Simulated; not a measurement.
Ra+, configuration [Rn] 7s1.

All-electron calculation, scalar-relativistic Kohn-Sham, LB94 model potential, spin-polarised, spherical densities, finite nucleus; open shells are filled with parallel spins first (spin-orbit coupling, left out, can overturn this in heavy ions); Fermi nuclear charge, rms radius 5.7211 fm. Program: a radial shooting solver on a logarithmic mesh with Libxc functionals.

Energy parts (Ry):
part                    energy
kinetic             57803.7370
electron-nucleus  -125671.0534
Hartree             18813.3680
(The LB94 potential has no energy functional, so no total or exchange-correlation energy is given.)

Orbitals (lengths in bohr, moments of r in powers of bohr; r(max) is where P^2 peaks; r(90%) holds 90 % of the orbital's charge):
orbital	occ.	eigenvalue (Ry)	r(90%)	r(max)
1s up	1	-7677.259	0.0268	0.008777
1s down	1	-7677.258	0.0268	0.008777
2s up	1	-1413.189	0.0953	0.05161
2s down	1	-1413.188	0.0953	0.05161
2p up	3	-1191.900	0.0920	0.04359
2p down	3	-1191.899	0.0920	0.04359
3s up	1	-351.7568	0.231	0.1458
3s down	1	-351.7563	0.231	0.1458
3p up	3	-289.5662	0.240	0.1475
3p down	3	-289.5657	0.240	0.1475
3d up	5	-231.6450	0.226	0.1203
3d down	5	-231.6446	0.226	0.1203
4s up	1	-86.96796	0.492	0.3261
4s down	1	-86.96741	0.492	0.3261
4p up	3	-66.69509	0.533	0.3466
4p down	3	-66.69469	0.533	0.3466
4d up	5	-44.92342	0.569	0.3507
4d down	5	-44.92305	0.569	0.3507
4f up	7	-21.37456	0.603	0.3078
4f down	7	-21.37413	0.603	0.3078
5s up	1	-18.82724	1.03	0.6859
5s down	1	-18.82641	1.03	0.6859
5p up	3	-12.70271	1.18	0.7636
5p down	3	-12.70264	1.18	0.7637
5d up	5	-6.02709	1.45	0.8809
5d down	5	-6.02755	1.45	0.8810
6s up	1	-3.41057	2.35	1.496
6s down	1	-3.41280	2.36	1.496
6p up	3	-1.99662	2.96	1.811
6p down	3	-2.01473	3.01	1.819
6d up	0	-0.74435	4.97	2.691
6d down	0	-0.81302	5.02	2.789
7s up	1	-0.83686	5.79	3.625
7s down	0	-0.92237	5.69	3.649
7p up	0	-0.57271	7.54	4.816
7p down	0	-0.64348	7.21	4.702

The highest occupied level is 7s up at -11.386 eV. The configuration is held as typed, so some empty levels lie below it. The density falls to 0.001 e/bohr^3 at r = 4.70 bohr. Spin moment in Bohr magnetons: 1. The electron density at the nucleus is 4.854e+06 e/bohr^3 (large components only). The spin density at the nucleus is 138.6 e/bohr^3 (1s 0.6, 2s 0.2, 3s 0.1, 4s 0.2, 5s 0.5, 6s 4.7, 7s 132.3). Summed over all electrons, <r^2> = 75.79 bohr^2, which gives a Langevin (diamagnetic) susceptibility term of -60 x 10^-6 cm^3/mol.

Time and hardware: the run behind this took 13 s of wall time on one thread (processor not recorded).
